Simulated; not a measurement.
Species: Bk88+. Configuration: [He] 2s2 2p5 (the NIST ground configuration). Method: scalar-relativistic Kohn-Sham, PBEsol, spin-unpolarised, spherical densities, point nucleus; computed with a radial shooting solver on a logarithmic mesh with Libxc functionals.

Normalised radial functions P(r) = r R(r), r in bohr:

r               3p
0.0007903   0.0204
0.0009808   0.0287
0.001208    0.0398
0.001499    0.0559
0.001845    0.0774
0.00229     0.1083
0.002842    0.1511
0.0035      0.2073
0.004343    0.2864
0.005348    0.3881
0.006637    0.5265
0.008171    0.6968
0.01014     0.9152
0.01259     1.1724
0.0155      1.4423
0.01923     1.7119
0.02368     1.9050
0.02939     1.9501
0.03618     1.7447
0.04491     1.1807
0.05574     0.2335
0.06862    -0.9379
0.08517    -2.1481
0.1049     -2.9418
0.1301     -3.0694
0.1602     -2.5063
0.1989     -1.5530
0.2468     -0.7036
0.3039     -0.2310
0.3771     -0.0467

3p (empty): eigenvalue -12951.7 eV, 1 radial node at r = 0.0582 bohr, <r> = 0.127 bohr, 90 % of the charge inside 0.189 bohr.

Timing: the calculation behind this took 0.07 s of wall time on one thread (processor not recorded).
